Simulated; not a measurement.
## C2H7Ge+: structure from calculated spectroscopic constants

These gas-phase data were calculated for one isomer of C2H7Ge+ at PBE0-D3(BJ)/def2-SVP (harmonic, unscaled wavenumbers; equilibrium rotational constants with average atomic masses):

| Item | Value |
| --- | --- |
| rotational constants | 26.87, 3.648, 3.345 GHz |
| all wavenumbers above 1500 cm⁻¹ | 3182, 3180, 3079, 3059, 3018, 2236, 2197 |

Candidates:

(1) `[CH3][GeH+][CH3]`, a singlet
(2) `C[CH2][GeH2+]`, a singlet

Task: Which structure fits?

Result: Candidate (2). 2 modes lie between 1900 and 2250 cm⁻¹, one for each Ge–H bond, while (1) has 1.

The same quantities for all candidates:

```
     rotational constants (GHz)               wavenumbers above 1500 cm⁻¹  E above the lowest, PBE0-D3(BJ)/def2-SVP (kcal/mol)
(1)         18.84, 5.211, 4.301  3208, 3207, 3141, 3138, 3047, 3044, 2212                                                  0.0
(2)         26.87, 3.648, 3.345  3182, 3180, 3079, 3059, 3018, 2236, 2197                                                 17.4
```

Harmonic stretches to hydrogen usually lie a few per cent above observed fundamentals. Each candidate is one conformer. Programs: an electronic-structure code.

Timing: 4 timed runs behind this (inputs of 10 atoms) took 8.1 to 87 s of wall time each, on 2 threads of Arm Neoverse V1. Launch command: `dft run input.yaml --threads 2 --pin off --max-ram 4350MiB --events-out events.jsonl --progress --plain --runs-dir runs`. The hosts were shared with other jobs. The program was a development build.
